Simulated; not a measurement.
The numbers below are computed, except where a source is named.
Ionisation ladder of uranium, from U to U21+. Each ion is in the ground configuration listed by NIST, and IE = E(next ion) - E(this ion). Code: a radial shooting solver on a logarithmic mesh with Libxc functionals. Model: scalar-relativistic Kohn-Sham, exchange-only LDA, spin-polarised, spherical densities, point nucleus; open shells are filled with parallel spins first (spin-orbit coupling, left out, can overturn this in heavy ions).

| species | configuration | IE, Delta-SCF (eV) | -e(HOMO) (eV) | HOMO | <r> HOMO (bohr) | IE, NIST (eV) | kind | error (eV) |
|---|---|---|---|---|---|---|---|---|
| U | [Rn] 5f3 6d1 7s2 | 4.955 | 2.015 | 6d up | 3.26 | 6.194 | exp. | -1.239 |
| U+ | [Rn] 5f3 7s2 | 11.076 | 8.974 | 7s down | 3.77 | 11.6 | exp. | -0.524 |
| U2+ | [Rn] 5f4 | 18.961 | 13.022 | 5f up | 1.54 | 19.8 | exp. | -0.839 |
| U3+ | [Rn] 5f3 | 31.969 | 25.149 | 5f up | 1.41 | 37 | exp. | -4.731 |
| U4+ | [Rn] 5f2 | 46.419 | 38.933 | 5f up | 1.33 | 46 | theory | +0.419 |
| U5+ | [Rn] 5f1 | 62.039 | 53.999 | 5f up | 1.26 | 62 | semi-emp. | +0.039 |
| U6+ | [Rn] | 91.055 | 84.610 | 6p | 1.63 | 89 | theory | +2.055 |
| U7+ | [Hg] 6p5 | 104.19 | 97.655 | 6p down | 1.60 | 101 | theory | +3.2 |
| U8+ | [Hg] 6p4 | 117.37 | 110.86 | 6p down | 1.57 | 116 | theory | +1.4 |
| U9+ | [Hg] 6p3 | 135.03 | 128.02 | 6p up | 1.55 | 129 | theory | +6.1 |
| U10+ | [Hg] 6p2 | 149.31 | 142.24 | 6p up | 1.52 | 158 | theory | -8.7 |
| U11+ | [Hg] 6p1 | 163.60 | 156.57 | 6p up | 1.50 | 173 | theory | -9.4 |
| U12+ | [Hg] | 212.72 | 204.72 | 6s | 1.30 | 210 | theory | +2.7 |
| U13+ | [Xe] 4f14 5d10 6s1 | 231.08 | 222.92 | 6s up | 1.29 | 227 | theory | +4.1 |
| U14+ | [Xe] 4f14 5d10 | 325.38 | 312.83 | 5d | 0.843 | 323 | theory | +2.4 |
| U15+ | [Xe] 4f14 5d9 | 351.14 | 338.41 | 5d down | 0.833 | 348 | theory | +3.1 |
| U16+ | [Xe] 4f14 5d8 | 377.27 | 364.38 | 5d down | 0.823 | 375 | theory | +2.3 |
| U17+ | [Xe] 4f14 5d7 | 403.70 | 390.68 | 5d down | 0.814 | 402 | theory | +1.7 |
| U18+ | [Xe] 4f14 5d6 | 430.39 | 417.27 | 5d down | 0.804 | 431 | theory | -0.6 |
| U19+ | [Xe] 4f14 5d5 | 465.20 | 451.53 | 5d up | 0.796 | 458 | theory | +7.2 |
| U20+ | [Xe] 4f14 5d4 | 493.33 | 479.51 | 5d up | 0.787 | 497 | theory | -3.7 |
| U21+ | [Xe] 4f14 5d3 | 521.77 | 507.81 | 5d up | 0.779 | 525 | theory | -3.2 |

Reference values: NIST Atomic Spectra Database (exp. = measured, semi-emp. = semi-empirical, theory = theoretical value adopted there). Errors are taken from the NIST values before rounding. The ionisation energy per charge of the ion left behind rises most, in proportion, at U14+ ([Xe] 4f14 5d10), from 16.506 to 21.692 eV. Against the entries that are not theoretical the mean signed error is -8.3 % and the largest -20.0 %. Open shells are spherical and high-spin; term and fine-structure splittings are not resolved. Spin-orbit splitting is averaged out at the scalar-relativistic level.

Time and hardware: 23 timed runs behind this took 0.44 to 0.55 s of wall time each (median 0.49 s), on one thread (processor not recorded).
